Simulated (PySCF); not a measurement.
Caution: the restricted solution is unstable towards spin-unrestricted or complex orbitals, so a lower solution exists.

# H2B2, SMILES `B=B` (charge 0, multiplicity 1)

Calculation: PySCF 2.14.0 with B3LYP-D3(BJ)/def2-TZVP.

```
Quantity                       Result
-------------  ----------------------
HOMO                         -5.61 eV
dipole moment                  0.00 D
LUMO                         -4.23 eV
HOMO–LUMO gap                 1.38 eV
total energy              -1381.24 eV
cost           roughly 4 core-seconds
```

```xyz
4

B     -0.7596     0.0216     0.2068
B      0.7596    -0.0219     0.2661
H     -1.9287     0.0555     0.1614
H      1.9287    -0.0552     0.3115
```
